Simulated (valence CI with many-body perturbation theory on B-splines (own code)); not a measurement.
## Rn⁷⁸⁺: E2, E3, M1, M2 decay

Computed by relativistic CI+MBPT: six valence electrons over a frozen Dirac-Fock core [He], a basis of 9 s, 9 p, 8 d, 6 f, 3 g, 1 h functions for each j, with the one-electron correlation potential Σ1, the two-electron term Σ2, the three-electron term Σ3, Breit, model QED; selected CI, second order for the rest, scaled by the run's own slope (own B-spline code, finite nucleus).

The last digits are not significant, and no measured levels were compared; by estimate large intervals hold to a few tenths of a per cent, small ones and those within an open d or f shell to about a per cent. Among the levels kept, up to 1900 cm⁻¹ of a level comes from second order outside the variational space, and about a tenth of that is noise between levels of different J, which matters for small intervals.

Lines 1 to 43 of 43 in falling wavelength, among levels below 15318 eV, chosen from the decays that carry over 1 % of a level's rate. Wavelengths and rates use the calculated energies. Electric multipoles are in the length gauge with retardation, E1 and E2 with the static RPA response of the core. M1 uses the relativistic operator with retardation. S is in atomic units (e²a₀⁴ for E2 and M2, e²a₀⁶ for E3), for M1 in squared Bohr magnetons. Weak lines are less certain than strong ones. Lines between different terms over intervals too small for the method are left out, as are lines whose strength nearly cancels. The highest levels of a list are the least certain.

Levels are named by their leading jj configuration (3d3/2^4 stands for four electrons in 3d with j = 3/2), which in mixed levels can hold well under half, so a name can repeat and another be missing. Letters in brackets count levels of one name in rising energy.

```tsv
λ vac (nm)	Upper	Lower	Type	A (s⁻¹)	S (a.u.)
16.15	(2s^2 2p1/2^2 2p3/2^2) J=0	(2s^2 2p1/2^2 2p3/2^2) J=2	E2	1.40e+02	1.38e-05
0.4488	(2s^2 2p1/2 2p3/2^3) J=1	(2s^2 2p1/2^2 2p3/2^2) J=0	M1	6.31e+10	6.34e-01
0.4398	(2s^2 2p1/2 2p3/2^2 3p1/2) J=1 [a]	(2s^2 2p1/2^2 2p3/2 3p1/2) J=2	M1	3.34e+10	3.17e-01
0.4397	(2s^2 2p1/2 2p3/2^2 3p1/2) J=1 [a]	(2s^2 2p1/2^2 2p3/2 3p1/2) J=1	M1	1.66e+11	1.57e+00
0.4386	(2s^2 2p1/2 2p3/2^2 3p1/2) J=2 [a]	(2s^2 2p1/2^2 2p3/2 3p1/2) J=2	M1	1.55e+11	2.43e+00
0.4366	(2s^2 2p1/2 2p3/2^3) J=1	(2s^2 2p1/2^2 2p3/2^2) J=2	M1	1.69e+11	1.56e+00
0.4339	(2s^2 2p1/2 2p3/2^3) J=2	(2s^2 2p1/2^2 2p3/2^2) J=2	M1	1.00e+11	1.52e+00
0.4339	(2s^2 2p1/2 2p3/2^3) J=2	(2s^2 2p1/2^2 2p3/2^2) J=2	E2	2.48e+09	1.70e-05
0.4306	(2s^2 2p3/2^4) J=0	(2s^2 2p1/2 2p3/2^3) J=2	E2	7.48e+09	9.89e-06
0.4280	(2s^2 2p3/2^4) J=0	(2s^2 2p1/2 2p3/2^3) J=1	M1	4.16e+11	1.21e+00
0.4260	(2s^2 2p1/2 2p3/2^2 3p1/2) J=1 [b]	(2s^2 2p1/2^2 2p3/2 3p1/2) J=2	M1	8.84e+10	7.60e-01
0.4169	(2s^2 2p1/2 2p3/2^2 3p1/2) J=0	(2s^2 2p1/2^2 2p3/2 3p1/2) J=1	M1	1.08e+11	2.90e-01
0.1055	(2s^2 2p1/2^2 2p3/2 3p1/2) J=1	(2s^2 2p1/2^2 2p3/2^2) J=0	M1	8.62e+10	1.12e-02
0.1055	(2s^2 2p1/2^2 2p3/2 3p1/2) J=2	(2s^2 2p1/2^2 2p3/2^2) J=0	E2	1.26e+12	7.34e-06
0.1051	(2s^2 2p1/2 2p3/2^2 3p1/2) J=1 [a]	(2s^2 2p1/2 2p3/2^3) J=2	E2	6.60e+11	2.27e-06
0.1051	(2s^2 2p1/2 2p3/2^2 3p1/2) J=1 [a]	(2s^2 2p1/2 2p3/2^3) J=2	M1	4.43e+10	5.73e-03
0.1051	(2s^2 2p1/2 2p3/2^2 3p1/2) J=2 [a]	(2s^2 2p1/2 2p3/2^3) J=2	M1	1.45e+11	3.11e-02
0.1051	(2s^2 2p1/2 2p3/2^2 3p1/2) J=2 [a]	(2s^2 2p1/2 2p3/2^3) J=2	E2	4.69e+10	2.68e-07
0.1050	(2s^2 2p1/2 2p3/2^2 3p1/2) J=1 [a]	(2s^2 2p1/2 2p3/2^3) J=1	E2	6.60e+11	2.25e-06
0.1050	(2s^2 2p1/2 2p3/2^2 3p1/2) J=1 [a]	(2s^2 2p1/2 2p3/2^3) J=1	M1	2.23e+11	2.87e-02
0.1049	(2s^2 2p1/2 2p3/2^2 3p1/2) J=3	(2s^2 2p1/2 2p3/2^3) J=2	E2	3.90e+12	3.10e-05
0.1049	(2s^2 2p1/2 2p3/2^2 3p1/2) J=2 [a]	(2s^2 2p1/2 2p3/2^3) J=1	E2	3.04e+12	1.72e-05
0.1048	(2s^2 2p1/2^2 2p3/2 3p1/2) J=1	(2s^2 2p1/2^2 2p3/2^2) J=2	E2	3.32e+12	1.12e-05
0.1048	(2s^2 2p1/2^2 2p3/2 3p1/2) J=1	(2s^2 2p1/2^2 2p3/2^2) J=2	M1	2.22e+11	2.84e-02
0.1048	(2s^2 2p1/2^2 2p3/2 3p1/2) J=2	(2s^2 2p1/2^2 2p3/2^2) J=2	E2	4.58e+12	2.58e-05
0.1048	(2s^2 2p1/2^2 2p3/2 3p1/2) J=2	(2s^2 2p1/2^2 2p3/2^2) J=2	M1	1.33e+11	2.84e-02
0.1048	(2s^2 2p1/2 2p3/2^2 3p1/2) J=3	(2s^2 2p1/2 2p3/2^3) J=1	E2	6.51e+11	5.13e-06
0.1044	(2s^2 2p1/2 2p3/2^2 3p1/2) J=2 [b]	(2s^2 2p1/2 2p3/2^3) J=2	E2	2.23e+12	1.24e-05
0.1044	(2s^2 2p1/2 2p3/2^2 3p1/2) J=2 [b]	(2s^2 2p1/2 2p3/2^3) J=2	M1	9.82e+10	2.07e-02
0.1043	(2s^2 2p1/2 2p3/2^2 3p1/2) J=1 [b]	(2s^2 2p1/2 2p3/2^3) J=2	E2	1.70e+12	5.64e-06
0.1043	(2s^2 2p1/2 2p3/2^2 3p1/2) J=1 [b]	(2s^2 2p1/2 2p3/2^3) J=2	M1	1.15e+11	1.46e-02
0.1043	(2s 2p1/2^2 2p3/2^2 3p1/2) J=0	(2s 2p1/2^2 2p3/2^3) J=2	E2	3.39e+12	3.73e-06
0.1043	(2s^2 2p1/2 2p3/2^2 3p1/2) J=2 [b]	(2s^2 2p1/2 2p3/2^3) J=1	E2	5.38e+11	2.96e-06
0.1043	(2s^2 2p1/2 2p3/2^2 3p1/2) J=2 [b]	(2s^2 2p1/2 2p3/2^3) J=1	M1	6.34e+10	1.33e-02
0.1042	(2s^2 2p1/2 2p3/2^2 3p1/2) J=1 [b]	(2s^2 2p1/2 2p3/2^3) J=1	E2	1.71e+12	5.61e-06
0.1038	(2s^2 2p1/2 2p3/2^2 3p1/2) J=0	(2s^2 2p1/2 2p3/2^3) J=2	E2	3.39e+12	3.65e-06
0.1036	(2s^2 2p1/2 2p3/2^2 3p1/2) J=0	(2s^2 2p1/2 2p3/2^3) J=1	M1	1.34e+11	5.53e-03
0.09835	(2s^2 2p1/2^2 2p3/2 3p3/2) J=2	(2s^2 2p1/2^2 2p3/2^2) J=0	E2	1.34e+12	5.51e-06
0.09803	(2s^2 2p1/2^2 2p3/2 3p3/2) J=3	(2s^2 2p1/2^2 2p3/2^2) J=2	E2	2.64e+12	1.49e-05
0.09803	(2s^2 2p1/2^2 2p3/2 3p3/2) J=1	(2s^2 2p1/2^2 2p3/2^2) J=2	E2	2.65e+12	6.42e-06
0.09750	(2s^2 2p1/2^2 2p3/2 3p3/2) J=0	(2s^2 2p1/2^2 2p3/2^2) J=2	E2	6.75e+12	5.31e-06
0.09546	(2s^2 2p1/2^2 2p3/2 3d5/2) J=4	(2s^2 2p1/2^2 2p3/2^2) J=2	M2	2.42e+11	1.54e-06
0.09546	(2s^2 2p1/2^2 2p3/2 3d5/2) J=4	(2s^2 2p1/2^2 2p3/2^2) J=2	E3	1.83e+10	3.78e-07
```

Run time: the calculation behind this needed 6.6 min of wall time on one thread of Intel Xeon at 2.3 GHz. The host was shared with other jobs.
